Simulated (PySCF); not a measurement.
# Electric field gradients and quadrupole coupling constants

C6H6OP2.
Structure used (GFN2-xTB), in Å, numbered top down from 1:
```xyz
15
C6H6OP2 angstrom
C     -2.5443    0.5742   -0.0026
C     -1.0826    0.2257    0.0080
C     -0.4074    0.2409   -1.2041
P      1.2564   -0.0802   -1.5614
C      1.9095   -0.4386    0.0273
C      3.3298   -0.7430   -0.0236
O      3.9689   -0.7313   -1.0499
P      1.1436   -0.4743    1.5953
C     -0.4962   -0.0629    1.2321
H     -2.6597    1.6554    0.0820
H     -3.0657    0.1137    0.8333
H     -3.0147    0.2585   -0.9310
H     -0.9995    0.4913   -2.0777
H      3.8010   -0.9897    0.9484
H     -1.1436   -0.0316    2.1021
```

Field gradients from the PBE0/pcSseg-1 density (PySCF, non-relativistic), principal values in atomic units, ordered |Vxx| ≤ |Vyy| ≤ |Vzz|:

| atom | Vxx | Vyy | Vzz |
| --- | --- | --- | --- |
| O7 | 0.5082 | 1.4409 | -1.9491 |

**Question.** Find the asymmetry η = (Vxx − Vyy)/Vzz and the couplings χ = eQV/h (234.96 MHz × Q in barn × V in au), with Q(17O) = −0.0256 b.

**Answer.** 
| atom | environment | nucleus | η | χzz (MHz) | χxx (MHz) | χyy (MHz) |
| --- | --- | --- | --- | --- | --- | --- |
| O7 | aldehyde oxygen | 17O | 0.48 | 11.72 | -3.06 | -8.67 |

The tensor is traceless: Vxx + Vyy + Vzz = 0.

**Question.** What is Vzz at O7 in SI units (1 au = 9.71736 × 10²¹ V/m²)?

**Answer.** -1.9491 au = -18.940 × 10²¹ V/m².

**Question.** And the gradient at the other heavy atoms, for which no coupling is worked out here?

**Answer.** 
| atom | environment | Vzz (au) | η |
| --- | --- | --- | --- |
| C1 | benzylic-type carbon | 0.086 | 0.29 |
| C2 | substituted aromatic carbon | 0.428 | 0.22 |
| C3 | aromatic CH carbon | 0.329 | 0.09 |
| P4 | phosphorus bonded to 2 C | -1.435 | 0.74 |
| C5 | substituted aromatic carbon | 0.282 | 0.25 |
| C6 | aldehyde carbon | 0.528 | 0.04 |
| P8 | phosphorus bonded to 2 C | -1.376 | 0.73 |
| C9 | aromatic CH carbon | 0.300 | 0.04 |

**Question.** What couplings would deuterons (Q(2H) = 0.00286 b) have in place of the hydrogens, at this geometry?

**Answer.** 
```csv
atom,bonded to,bond length (Å),Vzz (au),η,χzz (kHz)
H10,C1,1.091,0.3083,0.02,207
H11,C1,1.087,0.3122,0.04,210
H12,C1,1.088,0.3118,0.04,210
H13,C3,1.085,0.3171,0.08,213
H14,C6,1.108,0.2678,0.04,180
H15,C9,1.085,0.3168,0.08,213
```

Geometry: GFN2-xTB, one conformer, isolated molecule. GFN2-xTB bond lengths can be off by several hundredths of an ångström, more for odd bonds, and the gradients follow them. The small basis limits the accuracy of the gradients.

These values come from a run that also computed NMR shieldings. The run took 39 s wall (grids of density and orbitals included) on Arm Neoverse V1, one thread, shared host.
